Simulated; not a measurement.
Species: Br II. Configuration: [Ar] 3d9 4s2 4p4 4f1 (not the ground configuration).

Method: scalar-relativistic Kohn-Sham, PBEsol, spin-unpolarised, spherical densities, finite nucleus; Fermi nuclear charge, rms radius 4.1629 fm; computed with a radial shooting solver on a logarithmic mesh with Libxc functionals.

Energy parts (hartree):
total: -2601.00166
kinetic: 2657.20007
electron-nucleus: -6235.61249
Hartree: 1066.37985
exchange-correlation: -88.96909

Orbitals (lengths in bohr, moments of r in powers of bohr; r(90%) holds 90 % of the orbital's charge):
| orbital | occ. | eigenvalue (hartree) | r(90%) |
|---|---|---|---|
| 1s | 2 | -490.4195 | 0.0765 |
| 2s | 2 | -65.06179 | 0.293 |
| 2p | 6 | -57.56408 | 0.270 |
| 3s | 2 | -9.99145 | 0.813 |
| 3p | 6 | -7.61731 | 0.849 |
| 3d | 9 | -3.69459 | 0.933 |
| 4s | 2 | -1.52371 | 2.25 |
| 4p | 4 | -0.99300 | 2.63 |
| 5s | 0 | -0.33852 | 5.96 |
| 4d | 0 | -0.32423 | 4.45 |
| 5p | 0 | -0.23666 | 7.54 |
| 4f | 1 | -0.09087 | 12.4 |

The highest occupied level is 4f at -2.473 eV. The configuration is held as typed, so some empty levels lie below it. The electron density at the nucleus is 4.493e+04 e/bohr^3 (large components only). Summed over all electrons, <r^2> = 109.2 bohr^2, which gives a Langevin (diamagnetic) susceptibility term of -86.5 x 10^-6 cm^3/mol. The density falls to 0.001 e/bohr^3 at r = 3.58 bohr.

Run time: the run behind this took 0.15 s (wall time) on one thread (processor not recorded).
